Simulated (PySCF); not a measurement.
**A survey of ¹⁹F NMR shifts**

- shieldings: GIAO PBE0/pcSseg-1
- GFN2-xTB structure
- program: PySCF 2.14.0 with density-fitted response routines
- isolated molecule, a single conformation, one averaged value for each set of equivalent atoms, no relativistic terms

Shieldings were converted by a linear fit to measured shifts: ¹⁹F (scatter 6.0 ppm rms, 7.0 ppm with the 5 outliers that the fit left out vs CFCl3, solution or neat liquid, with a term for F on sp3 carbon). Occasional misses reach two or three times the rms, and more in compound classes unlike the fitted ones.

Q: Give the ¹⁹F shifts of `C[C@H](CF)C(F)(F)F`, `F[C@]12C[C@@H]3[C@H](C1)[C@@H]32`, `C#CC(=C)[C@@H](F)C#N`, `FC[C@@H](F)[C@@H](F)CF`.

A: 
```tsv
compound	environment	δ (ppm)
[CH3:1][C@H:2]([CH2:3][F:4])[C:5]([F:6])([F:7])[F:8]	F6/7/8: fluorine of a CF3 group (×3)	-76.0
[CH3:1][C@H:2]([CH2:3][F:4])[C:5]([F:6])([F:7])[F:8]	F4: fluorine on an sp3 carbon	-231.8
F[C@]12C[C@@H]3[C@H](C1)[C@@H]32	fluorine on an sp3 carbon	-143.9
C#CC(=C)[C@@H](F)C#N	fluorine on an sp3 carbon	-191.2
[F:1][CH2:2][C@@H:3]([F:4])[C@@H:5]([F:6])[CH2:7][F:8]	F4/6: fluorine on an sp3 carbon (×2)	-206.2
[F:1][CH2:2][C@@H:3]([F:4])[C@@H:5]([F:6])[CH2:7][F:8]	F1/8: fluorine on an sp3 carbon (×2)	-238.9
```

Q: Order these by ¹⁹F shift, lowest first.
A. OCC/C([SiH3])=C/F
B. C#C/C(=C\F)CC
C. CO[C@@H]1[C@@H](F)[C@@H]1[SiH3]
D. F[C@]12C[C@@H]3[C@H](C1)[C@@H]32
E. CSc1nnc(C(F)(F)F)s1

A: C (-197.5 ppm, fluorine on an sp3 carbon), D (-143.9 ppm, fluorine on an sp3 carbon), B (-109.0 ppm, vinylic fluorine), A (-95.7 ppm, vinylic fluorine), E (-58.2 ppm, fluorine of a CF3 group).

Timing: 9 timed runs behind this (PBE0/pcSseg-1 NMR shielding; inputs of 12 to 16 atoms) took 13 to 52 s of wall time each (median 43 s), on one thread of various Arm Neoverse and Intel Xeon processors (where recorded). Some hosts were shared with other jobs.
